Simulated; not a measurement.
C2H3O2 (SMILES [CH2]C(=O)O), doublet (typed; the unrestricted solution is spin-contaminated), at a GFN2-xTB geometry; MP2/3-21G.

A correct input:

Input for the program:
Input:
```yaml
crystal:
  periodic: [false, false, false]
  atoms:
    - {symbol: C, position_ang: [-1.36117832, -0.26974965, 0.13237859]}
    - {symbol: C, position_ang: [0.00579222, 0.10746035, -0.00938527]}
    - {symbol: O, position_ang: [0.41203326, 1.24989483, -0.13701374]}
    - {symbol: O, position_ang: [0.85181276, -0.94705890, 0.00975486]}
    - {symbol: H, position_ang: [-1.62384014, -1.30516767, 0.23952430]}
    - {symbol: H, position_ang: [-2.11821760, 0.49114534, 0.13041341]}
    - {symbol: H, position_ang: [1.76360616, -0.63492926, -0.08982650]}
basis:
  gaussian:
    orbitals: 3-21G.json
magnetization: {spin_polarized: true, initial_magnetization: 1}
correlation: {method: mp2}
```
The basis file holds 3-21G in the JSON format of the Basis Set Exchange.

It converges to -226.29507 Eh.

Edit:
```diff
 correlation: {method: mp2}
+total_charge: 0.5
```

Q: What happens when this is run?

A: The charge isn't a whole number. The program stops before any SCF cycle: `Error: invalid value for 'total_charge': a molecule in open space takes a whole number`.

Edit:
```diff
   gaussian:
-    orbitals: 3-21G.json
+  orbitals: 3-21G.json
 magnetization: {spin_polarized: true, initial_magnetization: 1}
```

Q: What happens when this is run?

A: The block under gaussian lost its indent. The program stops before any SCF cycle: `Error: YAML parse error: error: line 12 column 11: 'gaussian:' is empty; name the basis at 'orbitals', or remove the key`.

Edit:
```diff
     orbitals: 3-21G.json
-magnetization: {spin_polarized: true, initial_magnetization: 1}
 correlation: {method: mp2}
```

Q: What does the program do after this edit?

A: The magnetization block was left out for an open shell. The run ends without an error, but with the result of another method (restricted open-shell): -226.30300 Eh against -226.29507 Eh for the correct input (-4.97 kcal/mol). Signs: <S^2> 0.75 in place of 0.87.

Edit:
```diff
     orbitals: 3-21G.json
+total_charge: 1
 magnetization: {spin_polarized: true, initial_magnetization: 1}
```

Q: What happens when this is run?

A: The charge was typed as 1. The program stops before any SCF cycle: `Error: a molecule whose nuclei and cores have a total charge of 31 cannot have a net charge of 1 together with 1 unpaired electrons`.
